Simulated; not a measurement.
Cs, 55 electrons, occupied as [Xe] 6s1 (the NIST ground configuration). All-electron calculation, scalar-relativistic Kohn-Sham, PBE, spin-polarised, spherical densities, finite nucleus; open shells are filled with parallel spins first (spin-orbit coupling, left out, can overturn this in heavy ions); Fermi nuclear charge, rms radius 4.8041 fm. Program: a radial shooting solver on a logarithmic mesh with Libxc functionals.

Normalised radial functions P(r) = r R(r), r in bohr:

```
   r/bohr * 4d up, o 5p down, + 5d up (the largest magnitude, 1.15, reaches the edge; | marks zero, & curves that meet)
 0.002419                             &
 0.003359                             &
 0.004662                             &
 0.006421                             &
 0.008913                             &o
  0.01237                             &o
  0.01718                             &o
  0.02365                             +*o
  0.03284                             +* o
  0.04558                             +  *o
  0.06277                             |+  o*
  0.08714                             |+ o     *
    0.121                            o| +          *
   0.1679                        o    | +             *
   0.2313                       o     | +          *
    0.321                            o+ *
   0.4457              *            + |     o
   0.6186  *                       +  |        o
    0.852  *                        + | o
    1.183            *     o          |+
    1.642           o          *      |    +
    2.279             o             * |       +
    3.139                    o        *        +
    4.357                          o  *        +
    6.048                            o*       +
    8.329                             &     +
    11.56                             &   +
    16.05                             & +
    22.28                             &
```

4d up: eigenvalue -74.207 eV, 1 radial node at r = 0.333 bohr, <r> = 0.837 bohr, 90 % of the charge inside 1.27 bohr. 5p down: eigenvalue -13.427 eV, 3 radial nodes at r = 0.114, 0.342, 0.889 bohr, <r> = 2.08 bohr, 90 % of the charge inside 3.08 bohr. 5d up (empty): eigenvalue -0.519 eV, 2 radial nodes at r = 0.324, 1.06 bohr, <r> = 6.04 bohr, 90 % of the charge inside 10.4 bohr.

The run behind this needed 4.2 s on one thread (processor not recorded).
